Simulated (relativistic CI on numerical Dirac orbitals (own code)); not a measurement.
Computed by Dirac-Coulomb-Breit CI, orbitals from a KLI potential per configuration, model QED (radiative potential, 1s self-energy scaled to tabulated hydrogen-like ionisation energies), unscaled Slater integrals (own radial code, finite nucleus).

The strongest absorption lines from the ground level of an ion, among the configurations computed and to levels below about 30500 eV (vacuum wavelength in nm, gf): 0.04125 (0.27), 0.05138 (0.55), 0.05181 (0.57), 0.05185 (1), 0.05186 (1.7), 0.05515 (0.57), 0.06808 (2.2), 0.18308 (0.97).

Which ion is it?
A. Fm93+
B. Fm91+
C. Hs101+
D. Fm95+

A. Fm93+ has 7 electrons and the ground level 2s²2p³ ²P°3/2; the strongest line goes to 2s²2p²3d ²D5/2. The pattern of lines fixes the number of electrons, and along that sequence the line energies rise steadily with the charge (about as its square where n changes within one kind of shell, about linearly where n is kept but much faster in heavy ions where fine structure, which grows about as Z⁴, sets the gap, and irregularly where shells cross), which fixes Z. Configurations outside the model, such as inner-shell arrays, can give stronger lines. At this charge energies of transitions that change n are usually good to better than 1 %, and those within a shell (Δn = 0) to a few per cent.

LS names give the leading component of a level, which can be under half, so a name can repeat, a term be missing and a line seem to break the LS rules.

The calculation behind this took 1.1 s of wall time on one thread (processor not recorded).
